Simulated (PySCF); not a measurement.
Isomers of C4H9FOSi. The calculation used PBE0-D3(BJ)/def2-SVP geometry optimisation, gas phase (PySCF). One conformer each; no zero-point energy, no entropy. No frequencies were run at this level. Point groups hold within 0.08 Å.

Question: Rank from lowest to highest electronic energy at this level (kcal/mol).
A. `[CH3:1][C@@H:2]1[CH2:3][C@H:4]([F:5])[SiH2:6][O:7]1` with C1–C2–C3–C4 -163°, C2–C3–C4–F5 158°, C3–C4–Si6–O7 -19°, C4–Si6–O7–C2 -4°
B. `[F:1][CH2:2][C@H:3]1[CH2:4][CH2:5][SiH2:6][O:7]1` with F1–C2–C3–C4 60°, C2–C3–C4–C5 161°, C3–C4–C5–Si6 -35°, C4–C5–Si6–O7 19°, C5–Si6–O7–C3 3°
C. `[CH2:1]=[C:2]([O:3][SiH3:4])[C@H:5]([CH3:6])[F:7]` with C1–C2–O3–Si4 -1°, C1–C2–C5–C6 116°
D. `[CH3:1][O:2][Si@@H:3]1[CH2:4][CH2:5][C@@H:6]1[F:7]` with C1–O2–Si3–C4 148°, O2–Si3–C4–C5 -89°, Si3–C4–C5–C6 -24°, C4–C5–C6–F7 148°, O2–Si3–C6–C5 88°
E. `[F:1][C@H:2]1[CH2:3][SiH2:4][CH2:5][CH2:6][O:7]1` with F1–C2–C3–Si4 68°, C2–C3–Si4–C5 41°, C3–Si4–C5–C6 -42°, Si4–C5–C6–O7 55°
F. `[F:1][SiH:2]1[CH2:3][CH2:4][O:5][CH2:6][CH2:7]1` with F1–Si2–C3–C4 -79°, Si2–C3–C4–O5 -54°, C3–C4–O5–C6 73°, C4–O5–C6–C7 -73°
G. `[CH3:1][O:2][C@@H:3]1[SiH2:4][CH2:5][C@@H:6]1[F:7]` with C1–O2–C3–Si4 175°, O2–C3–Si4–C5 -91°, C3–Si4–C5–C6 -22°, Si4–C5–C6–F7 152°, O2–C3–C6–C5 78°
H. `[F:1][CH2:2][O:3][C@@H:4]1[CH2:5][CH2:6][SiH2:7]1` with F1–C2–O3–C4 -66°, C2–O3–C4–C5 176°, O3–C4–C5–C6 -151°, C4–C5–C6–Si7 26°, C5–C6–Si7–C4 -21°, O3–C4–Si7–C6 138°

Answer: F (0.0), B (21.8), A (26.0), E (35.0), D (40.4), C (41.0), H (62.8), G (70.4).

As drawn, the lowest has an Si–F bond, which the highest lacks; the highest has a four-membered ring, which the lowest lacks. Neighbours under 2.5 kcal/mol apart (CO[Si@@H]1CC[C@@H]1F and C=C(O[SiH3])[C@H](C)F) can change places with a better method, another conformer or zero-point energy.

| SMILES | E (Eh) | E rel (kcal/mol) | dipole (D) | point group | A, B, C (MHz) |
| --- | --- | --- | --- | --- | --- |
| F[SiH]1CCOCC1 | -621.65084 | 0.0 | 0.74 | Cs | 3215, 1917, 1512 |
| FC[C@H]1CC[SiH2]O1 | -621.61616 | 21.8 | 1.53 | C1 | 4953, 1335, 1114 |
| C[C@@H]1C[C@H](F)[SiH2]O1 | -621.60934 | 26.0 | 1.53 | C1 | 3428, 1731, 1245 |
| F[C@H]1C[SiH2]CCO1 | -621.59510 | 35.0 | 1.36 | C1 | 2939, 2188, 1595 |
| CO[Si@@H]1CC[C@@H]1F | -621.58649 | 40.4 | 0.93 | C1 | 2785, 1962, 1375 |
| C=C(O[SiH3])[C@H](C)F | -621.58553 | 41.0 | 1.77 | C1 | 4476, 1177, 998.4 |
| FCO[C@@H]1CC[SiH2]1 | -621.55069 | 62.8 | 1.52 | C1 | 4139, 1505, 1176 |
| CO[C@@H]1[SiH2]C[C@@H]1F | -621.53867 | 70.4 | 1.04 | C1 | 2977, 1959, 1348 |

As an exercise, what shares would exp(−E/RT) give at 2000 K from these electronic energies alone (no entropy, no degeneracies)?

RT = 3.974 kcal/mol: F[SiH]1CCOCC1 99.4 %, FC[C@H]1CC[SiH2]O1 0.4 %, C[C@@H]1C[C@H](F)[SiH2]O1 0.1 %, F[C@H]1C[SiH2]CCO1 under 0.1 %, CO[Si@@H]1CC[C@@H]1F under 0.1 %, C=C(O[SiH3])[C@H](C)F under 0.1 %, FCO[C@@H]1CC[SiH2]1 under 0.1 %, CO[C@@H]1[SiH2]C[C@@H]1F under 0.1 %.

Timing: 8 timed runs behind this (PBE0-D3(BJ)/def2-SVP geometry optimisation; inputs of 16 atoms) took 2.1 to 6.2 min of wall time each (median 2.9 min), on one thread of Arm Neoverse N1 or Intel Xeon at 2.5 GHz (where recorded). Some hosts were shared with other jobs, which can slow a run.
